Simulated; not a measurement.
A set of 12 reactions (ligand exchange), with CCSD(T)/CBS values in kJ/mol:

```json
{"reaction": "`C[SiH](F)S[SiH](O)O` + `N[SiH](Cl)Cl` → `O[SiH](O)N[SiH](Cl)Cl` + `C[SiH](F)S`", "ΔE": "-0.5"}
{"reaction": "`[OH][Hf]([OH])([Cl])[Cl]` + H–F → `[OH][Hf]([F])([Cl])[Cl]` + H₂O", "ΔE": "-39.6"}
{"reaction": "`C[Si](C)(N)F` + H₂Se → `C[Si](C)(F)[SeH]` + NH₃", "ΔE": "1.5"}
{"reaction": "`N[SiH2][Al]([NH2])[F]` + H₂Te → `[NH2][Al]([F])[TeH]` + `N[SiH3]`", "ΔE": "-116.2"}
{"reaction": "`N[SiH](O)S` + H–F → `O[SiH](F)S` + NH₃", "ΔE": "-86.0"}
{"reaction": "`N[Si](N)(O)[SiH3]` + CH₃OH → `CO[Si](N)(O)[SiH3]` + NH₃", "ΔE": "-48.4"}
{"reaction": "`[BH2][GeH2][SiH3]` + `O[SiH2]F` → `[BH2][GeH2][O][SiH2]F` + SiH₄", "ΔE": "-10.4"}
{"reaction": "`C[SiH2][SiH2][SeH]` + NH₃ → `N[SiH2][SiH2][SeH]` + CH₄", "ΔE": "-47.2"}
{"reaction": "`B[SiH]1OP1` + `CC(N)F` → `BNC(C)F` + `O1[SiH2]P1`", "ΔE": "-142.8"}
{"reaction": "`C[N](C)[Ge][N](C)C` + HCl → `C[N](C)[Ge][Cl]` + `CNC`", "ΔE": "-85.5"}
{"reaction": "`C[O][Al]([OH])[O][SiH3]` + `CNC` → `C[O][Al]([O][SiH3])[N](C)C` + H₂O", "ΔE": "45.8"}
{"reaction": "`N#[C][Sn]([Cl])([Cl])[Cl]` + `CC(C)(C)N` → `CC(C)(C)[NH][Sn]([Cl])([Cl])[Cl]` + `C#N`", "ΔE": "-21.2"}
```

Isolated molecules relaxed with PBE0-D4/def2-TZVP; ΔE leaves out vibrations. CCSD(T)/CBS is the MP2 limit (def2-TZVPP, def2-QZVPP) plus CCSD(T) − MP2 in def2-TZVPP, frozen cores. This one scheme is used for every species. Functionals use def2-TZVPP. B3LYP here is the variant with VWN-RPA as its local correlation; programs differ in this. def2 core potentials past Kr. For Ge, Hf, Se, Sn, Te outer-core shells are correlated without core-valence functions, which leaves a few kJ/mol of doubt a bond. Scalar relativity is left out up to krypton. Each species was taken in one conformer, which may not be the lowest.

Task: Give the mean, mean absolute and largest difference (level minus CCSD(T)/CBS, kJ/mol) for: PBE-D4, r2SCAN-D4, PBE0-D4, B3LYP-D4, ωB97X-V, ωB97M-V, B2PLYP, PBE, r2SCAN, MP2/def2-TZVPP, CCSD/def2-TZVPP, CCSD(T)/def2-TZVPP, MP2/def2-QZVPP, SCS-MP2/def2-QZVPP. (Best estimate.)

Result: Computed: 
```tsv
level	mean	mean absolute	largest
PBE-D4	4.9	8.5	19.0
r2SCAN-D4	1.0	5.0	10.8
PBE0-D4	3.3	6.0	12.5
B3LYP-D4	-0.5	3.8	9.5
ωB97X-V	-0.2	4.3	8.2
ωB97M-V	-0.5	3.5	-7.0
B2PLYP	-0.4	5.4	12.4
PBE	5.7	10.7	18.6
r2SCAN	1.3	5.9	10.7
MP2/def2-TZVPP	-1.1	3.2	-9.3
CCSD/def2-TZVPP	0.2	4.1	9.5
CCSD(T)/def2-TZVPP	0.8	2.9	5.4
MP2/def2-QZVPP	-1.7	3.5	-12.3
SCS-MP2/def2-QZVPP	-2.6	4.2	-13.5
```

The largest T1 diagnostic in the set is 0.021, for `B[SiH]1OP1` (customary mark 0.02).

CCSD(T)/CBS is a level of theory with its own doubt, and the functionals carry their triple-zeta basis error, so these figures describe this set and don't rank the functionals.

Wall-clock times of runs on species here (2 to 20 atoms): PBE-D4/def2-TZVPP single point (42 runs), 0.2 to 10 s each on 2 to 6 threads, plus one NVIDIA H100 GPU for 9 of the runs; B97M-V/def2-TZVPP single point (34 runs), 0.45 to 22 s each on 2 to 6 threads, plus one NVIDIA H100 GPU for 5 of the runs; wB97M-V/def2-TZVPP single point (42 runs), 0.55 to 29 s each on 2 to 6 threads, plus one NVIDIA H100 GPU for 9 of the runs; PBE0-D4/def2-TZVP vibrational analysis (31 runs), 0.8 s to 8.3 min each on 2 to 4 threads, plus one NVIDIA H100 GPU for 2 of the runs. They ran on various AMD EPYC, Arm Neoverse and Intel Xeon processors (where recorded). Some hosts and some GPUs were shared, and the program was a development build.
